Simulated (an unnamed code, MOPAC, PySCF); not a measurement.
Noncovalent pair: AsH3 (SMILES [AsH3]) (first 4 atoms) with H4OSi (SMILES O[SiH3]); geometry from B3LYP-D3(BJ)/def2-TZVP, rigid monomers moved along the line of their centres of mass till As1···H7 is 4.65 Å.
(charge 0, multiplicity 1):
```tsv
atom	x (Å)	y (Å)	z (Å)
As	-0.3709	-0.1267	-0.2445
H	-1.8275	-0.1872	-0.6745
H	0.1498	-0.5095	-1.6204
H	-0.2570	1.3649	-0.5151
O	1.2861	-1.5275	4.9268
Si	1.1632	-0.2688	5.9834
H	1.0272	-1.3594	4.0113
H	2.0482	0.8626	5.6048
H	1.5683	-0.7923	7.3037
H	-0.2250	0.2551	6.0597
```

Interaction energies are E(AB) − E(A) − E(B) at the monomers' geometry in the complex; basis-set methods are counterpoise corrected. Rows marked so take none.

Correlated levels freeze the cores. Filled d and f shells under p-block atoms count as core. CBS(a, b) extrapolates the correlation energy as X⁻³ and adds the Hartree–Fock energy of set b. Rows in 6-31G* carry no dispersion term and start afresh at each structure (6-31G* with six Cartesian d functions); the Pople sets are all-electron and without relativity. MP2/6-31G* freezes PySCF's default core, which leaves 3d correlated. The state reached by AM1, PM3, PM6 isn't checked.

The values were computed with the unnamed code; MOPAC for AM1, PM3, PM6 (differences of heats of formation); PySCF for 6-31G* rows, the dispersion terms.

Other levels give for the interaction energy: PBE/def2-TZVPPD -0.44; B3LYP/def2-TZVPPD -0.34; B3LYP-D3(BJ)/def2-TZVPPD -0.53; wB97M-V/def2-TZVPPD -0.52; MP2/CBS(def2-SVPD, def2-TZVPPD) + ΔCCSD(T)/def2-SVPD -0.52 kcal/mol.

### Question
What do these common cheap choices give for the same quantity: AM1, PM3, PM6, HF/6-31G*, HF/6-31G* (no counterpoise), B3LYP/6-31G*, M06-2X/6-31G* (no counterpoise), MP2/6-31G*?

### Answer
AM1 -0.16; PM3 0.04; PM6 -0.23; HF/6-31G* -0.54; HF/6-31G* (no counterpoise) -0.56; B3LYP/6-31G* -0.48; M06-2X/6-31G* (no counterpoise) -0.63; MP2/6-31G* -0.66 kcal/mol. They span -0.66 to 0.04 kcal/mol.
